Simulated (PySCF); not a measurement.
Identify the unknown among the candidates.

All candidates are C5H12O2Si.

* NMR, other nuclei: isotropic shieldings of nuclei other than C and H, by class: 200 (1 O), 254 (1 O), 386 (1 Si) ppm [GIAO PBE0/pcSseg-1]
* Valence photoelectron: vertical ionisation energy: 9.19 eV [ΔSCF CAM-B3LYP/def2-SVPD]
* Polarisability: 94.7 au [CAM-B3LYP/def2-SVPD]
* UV, first state: lowest singlet excitation: 6.64 eV (187 nm, f = 0.030) [TDDFT CAM-B3LYP/def2-SVPD]
* Dipole: 1.16 D [CAM-B3LYP/def2-SVPD]
* Triplet: lowest triplet excitation (Tamm–Dancoff): 4.29 eV [TDA CAM-B3LYP/def2-SVPD]
* 13C NMR: chemical shifts (computed TMS as zero) by class: 156.2 (1 C), 95.4 (1 C), 67.1 (1 C), 26.0 (2 C) ppm [GIAO PBE0/pcSseg-1]
* 1H NMR: chemical shifts (computed TMS as zero) by class: 6.44 (1 H), 5.00 (2 H), 4.22 (1 H), 4.21 (1 H), 4.00 (1 H), 1.22 (6 H) ppm [GIAO PBE0/pcSseg-1]
* Rotational structure: rotational constants A, B, C: 3.975, 0.775, 0.724 GHz [PBE0-D3(BJ)/def2-SVP]

Gas-phase values; electronic properties from PySCF, density fitting. Levels stand in brackets. The structure is a single PBE0-D3(BJ)/def2-SVP conformer in the gas phase; no vibrational or solvent corrections. Each NMR value is the plain mean over a class of atoms that symmetry, rotation or inversion makes alike.

**Question.** Which candidate is it?
A. `CCO[Si@H]1CCCO1`
B. `C=CO[SiH2]OC(C)C`
C. `CC(C)CC(=O)O[SiH3]`
D. `CC[SiH]1OCCCO1`

**Answer.** B. It is `C=CO[SiH2]OC(C)C`. Numbering: `[CH2:1]=[CH:2][O:3][SiH2:4][O:5][CH:6]([CH3:7])[CH3:8]`. Its formula, C5H12O2Si, gives 1 degree of unsaturation: 0 rings and 1 π bond in the structure found. 5 carbons fall into 4 classes; from least to most shielded: vinylic carbon bearing oxygen [C2] (156.2 ppm), terminal =CH2 carbon [C1] (95.4 ppm), sp3 carbon bound to oxygen [C6] (67.1 ppm), methyl carbon [C7/C8] (26.0 ppm, 2 C). Hydrogen classes from least to most shielded: 1 H on a vinylic carbon bearing oxygen, C2 (6.44 ppm), 2 H on an oxygen-bound silicon, Si4 (5.00 ppm), 1 H on a terminal =CH2 carbon, C1 (4.22 ppm), 1 H on a terminal =CH2 carbon, C1 (4.21 ppm), 1 H on an sp3 carbon bound to oxygen, C6 (4.00 ppm), 6 H on 2 methyl carbons, C7/C8 (1.22 ppm, a mean of values up to 0.6 ppm apart in this geometry). The other shieldings belong to: 200 ppm, silyl ether oxygen [O3]; 254 ppm, silyl ether oxygen [O5]; 386 ppm, oxygen-bound silicon [Si4]. The first electron is taken from the HOMO, whose largest Löwdin shares are 0.38 on the terminal =CH2 carbon, 0.26 on the vinylic carbon bearing oxygen and 0.23 on a silyl ether oxygen. The optimised geometry has point group C1 and is an asymmetric top.

The others, at the same levels:
- `CC(C)CC(=O)O[SiH3]` fails: its computed lowest singlet excitation is 5.91 eV (210 nm, f = 0.000) (against 6.64 eV), vertical ionisation energy is 10.49 eV (against 9.19 eV) and lowest triplet excitation (Tamm–Dancoff) is 5.41 eV (against 4.29 eV).
- `CC[SiH]1OCCCO1` fails: its computed 13C shifts are 66.3 (2 C), 34.7 (1 C), 9.0 (1 C), 6.3 (1 C) ppm, 1H shifts are 4.97 (1 H), 4.11 (2 H), 4.04 (2 H), 2.22 (1 H), 1.05 (3 H), 1.05 (1 H), 0.41 (2 H) ppm and rotational constant A is 2.789 GHz (against 3.975 GHz).
- `CCO[Si@H]1CCCO1` fails: its computed lowest singlet excitation is 7.65 eV (162 nm, f = 0.000) (against 6.64 eV), vertical ionisation energy is 9.99 eV (against 9.19 eV) and lowest triplet excitation (Tamm–Dancoff) is 7.44 eV (against 4.29 eV).

Each candidate is one conformer, not necessarily the lowest. The conformers computed, where there is a choice (atom-mapped SMILES and torsion angles):
- `[CH2:1]=[CH:2][O:3][SiH2:4][O:5][CH:6]([CH3:7])[CH3:8]`: C1–C2–O3–Si4 -8°, C2–O3–Si4–O5 -175°, O3–Si4–O5–C6 61°, Si4–O5–C6–C7 98°
- `[CH3:1][CH:2]([CH3:3])[CH2:4][C:5](=[O:6])[O:7][SiH3:8]`: C1–C2–C4–C5 168°, C2–C4–C5–O6 -15°, C4–C5–O7–Si8 178°

The conformers of `CC[SiH]1OCCCO1` and `CCO[Si@H]1CCCO1` aren't listed.

Wall time of the runs with 20 atoms in the input: PBE0/pcSseg-1 NMR shielding (2 runs), 45 to 65 s each; PBE0-D3(BJ)/def2-SVP geometry optimisation (2 runs), 2.8 to 4.9 min each; TDDFT CAM-B3LYP/def2-SVPD (3 runs), 4.5 to 20 min each. They ran on one thread of various AMD EPYC, Arm Neoverse and Intel Xeon processors. This isn't a like-for-like benchmark. The hosts were shared, so the times are rough.
